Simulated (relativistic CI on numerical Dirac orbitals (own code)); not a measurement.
# Ac⁶³⁺: computed level list

These numbers are calculated, not measured: Dirac-Coulomb-Breit CI, KLI orbitals optimised for each configuration, QED by a radiative potential, unscaled Slater integrals (own radial code, finite nucleus).

Configurations in the expansion (outside the closed core [Ne]): 3s²3p⁶3d⁸, 3s²3p⁵3d⁹, 3s²3p⁴3d¹⁰, 3s3p⁶3d⁹, 3p⁶3d¹⁰, 3s3p⁵3d¹⁰, 3s²3p⁶3d⁷4s, 3s²3p⁶3d⁷4p, 3s²3p⁴3d⁹4s, 3s²3p⁶3d⁷4d, 3s²3p⁴3d⁹4p, 3s²3p⁵3d⁸4s, 3s²3p⁶3d⁷4f, 3s²3p⁴3d⁹4d, 3s²3p⁵3d⁸4p, 3s3p⁵3d⁹4s. Levels of other configurations are missing.

```csv
No.,Configuration,Term,J,E (10³ cm⁻¹),%,Landé g
41,3d⁷(2P)4p,³D°,2,22285.2,29,1.061
42,3d⁷(2D)4p,³P°,2,22355.8,28,1.290
43,3d⁷(2D)4p,³F°,3,22366.5,27,1.109
44,3d⁷(4F)4s,⁵F,4,22379.1,72,1.266
45,3d⁷(4F)4s,³F,3,22403.2,46,1.066
46,3d⁷(4F)4s,⁵F,5,22441.3,39,1.195
47,3d⁷(4F)4s,³F,4,22465.8,38,1.020
48,3d⁷(2D)4s,³D,1,22495.7,27,1.061
49,3d⁷(4P)4s,⁵P,2,22495.7,33,1.280
50,3d⁷(4P)4s,⁵P,3,22507.8,54,1.452
51,3d⁷(2H)4s,³H,6,22526.8,100,1.150
52,3d⁷(2P)4s,³P,1,22532.2,47,1.540
53,3d⁷(4P)4s,³P,2,22545.3,47,1.253
54,3d⁷(2P)4s,³P,0,22547.9,100,
55,3d⁷(2H)4s,¹H,5,22548.2,59,0.997
56,3d⁷(2F)4s,³F,4,22617.8,62,1.154
57,3d⁷(2F)4s,³F,3,22624.7,44,0.949
58,3d⁷(2F)4s,¹F,3,22660.8,39,1.148
59,3d⁷(2F)4s,³F,2,22663.6,59,0.852
60,3d⁷(2D)4s,³D,1,22850.9,89,0.515
61,3d⁷(2D)4s,³D,2,22861.4,53,1.102
62,3s²3p⁴3d¹⁰,³P,0,23330.0,65,
63,3d⁷(4F)4p,⁵F°,3,23449.3,31,1.222
64,3d⁷(4F)4p,⁵G°,4,23453.9,36,1.092
65,3d⁷(2H)4p,³I°,5,23514.2,28,1.059
66,3d⁷(4F)4p,⁵D°,4,23523.9,24,1.152
67,3d⁷(2D)4p,³F°,2,23557.5,30,0.981
68,3d⁷(2D)4p,³D°,1,23557.8,38,0.980
69,3d⁷(4P)4p,⁵P°,2,23566.1,21,1.438
70,3d⁷(2P)4p,³P°,0,23577.6,43,
71,3d⁷(2H)4p,³I°,6,23595.3,40,1.037
72,3d⁷(4P)4p,³D°,3,23607.3,32,1.245
73,3d⁷(2H)4p,³G°,5,23613.8,61,1.114
74,3d⁷(2P)4p,³D°,1,23614.7,35,1.282
75,3d⁷(2F)4p,³G°,4,23681.7,29,0.998
76,3d⁷(2F)4p,³F°,3,23689.0,33,1.033
77,3d⁷(2F)4p,³G°,3,23728.7,33,1.007
78,3d⁷(2F)4p,³F°,2,23735.8,27,1.075
79,3d⁷(4F)4s,⁵F,3,23761.0,45,1.226
80,3d⁷(4F)4s,⁵F,2,23767.4,53,1.005
81,3d⁷(4F)4s,³F,2,23815.3,37,1.258
82,3d⁷(2P)4s,³P,1,23816.4,41,1.144
83,3d⁷(2G)4s,³G,5,23849.6,37,1.092
84,3d⁷(2H)4s,³H,4,23850.8,49,0.934
85,3d⁷(2P)4s,³P,1,23871.6,41,1.597
86,3d⁷(2F)4s,³F,4,23879.4,38,1.103
87,3d⁷(2G)4s,³G,3,23884.4,46,0.899
88,3d⁷(4P)4s,³P,0,23890.6,100,
89,3d⁷(2D)4p,³F°,2,23910.3,68,0.772
90,3d⁷(2D)4p,³D°,1,23944.1,45,0.861
91,3d⁷(2D)4s,³D,3,24136.5,64,1.289
92,3d⁷(2D)4s,¹D,2,24155.0,39,1.017
93,3d⁷(4F)4p,⁵G°,6,24448.7,54,1.231
94,3d⁷(2G)4p,³G°,5,24453.1,47,1.221
95,3d⁷(4F)4p,³D°,3,24484.3,42,1.152
96,3d⁷(4F)4p,³F°,4,24493.6,48,1.198
97,3d⁷(2D)4p,³P°,0,24572.7,59,
98,3d⁷(2P)4p,³P°,2,24596.8,35,1.258
99,3d⁷(2P)4p,³D°,3,24600.5,56,1.256
100,3d⁷(2P)4p,¹P°,1,24634.9,32,1.226
101,3d⁷(2D)4p,³F°,4,24676.1,52,1.248
102,3d⁷(2D)4p,³P°,2,24682.3,35,1.223
103,3d⁷(2D)4p,³D°,3,24703.2,43,1.234
104,3d⁷(2D)4p,³P°,1,24733.2,31,1.133
105,3d⁷(4F)4p,⁵G°,3,24831.0,41,0.996
106,3d⁷(4F)4p,⁵F°,2,24831.7,25,1.066
107,3d⁷(4F)4p,³D°,1,24875.8,29,1.078
108,3d⁷(2P)4p,³D°,2,24900.0,28,1.085
109,3d⁷(2H)4p,³I°,5,24909.8,41,0.959
110,3d⁷(4P)4p,⁵D°,0,24919.2,44,
```

Energies count from the lowest computed level; ° marks odd parity. Percentages are summed over parent terms; the parents shown are those of the largest component, closed shells are left out there.

The mean weight of the leading LS term, summed over parents, in these 70 levels is 45 %, and that of the leading jj configuration (from the same eigenvectors) 99 %, so jj coupling describes them better and the LS labels are nominal.

At this charge energies of transitions that change n are usually good to better than 1 %, and those within a shell (Δn = 0) to a few per cent.

LS names give the leading component of a level, which can be under half, so a name can repeat, a term be missing and a line seem to break the LS rules.

The run behind this needed 1.5 s of wall time on one thread (processor not recorded).
